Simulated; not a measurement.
Species: the astatine ion At68+. Configuration: [Ne] 3s2 3p5.

Calculated with a radial shooting solver on a logarithmic mesh with Libxc functionals: scalar-relativistic Kohn-Sham, PBEsol, spin-polarised, spherical densities, finite nucleus; open shells are filled with parallel spins first (spin-orbit coupling, left out, can overturn this in heavy ions); Fermi nuclear charge, rms radius 5.5391 fm.

Energy parts (eV):
total: -473636.06
kinetic: 558628.96
electron-nucleus: -1071521.58
Hartree: 44685.35
exchange-correlation: -5428.80

Orbitals (lengths in bohr, moments of r in powers of bohr; r(90%) holds 90 % of the orbital's charge):
1s up: occ. 1; eigenvalue (eV) -101535.4; r(90%) 0.0281; <r^2> 0.0003253
1s down: occ. 1; eigenvalue (eV) -101530.8; r(90%) 0.0281; <r^2> 0.0003253
2s up: occ. 1; eigenvalue (eV) -22909.77; r(90%) 0.0991; <r^2> 0.004822
2s down: occ. 1; eigenvalue (eV) -22906.55; r(90%) 0.0991; <r^2> 0.004821
2p up: occ. 3; eigenvalue (eV) -20347.77; r(90%) 0.0948; <r^2> 0.004133
2p down: occ. 3; eigenvalue (eV) -20343.31; r(90%) 0.0948; <r^2> 0.004132
3s up: occ. 1; eigenvalue (eV) -9060.074; r(90%) 0.227; <r^2> 0.02765
3s down: occ. 1; eigenvalue (eV) -9048.942; r(90%) 0.227; <r^2> 0.02766
3p up: occ. 3; eigenvalue (eV) -8316.318; r(90%) 0.230; <r^2> 0.02789
3p down: occ. 2; eigenvalue (eV) -8305.185; r(90%) 0.230; <r^2> 0.02791

The highest occupied level is 3p down at -8305.2 eV. The density falls to 0.001 e/bohr^3 at r = 0.50 bohr. For comparison, the ionisation energy in NIST's Atomic Spectra Database is 8180 eV (theoretical). In exact Kohn-Sham theory the highest level is minus the ionisation energy, but local and semilocal functionals leave it too shallow, through self-interaction and a potential that decays too fast; potentials with the right tail come closer.

Time and hardware: the calculation behind this took 0.15 s (wall time) on one thread (processor not recorded).
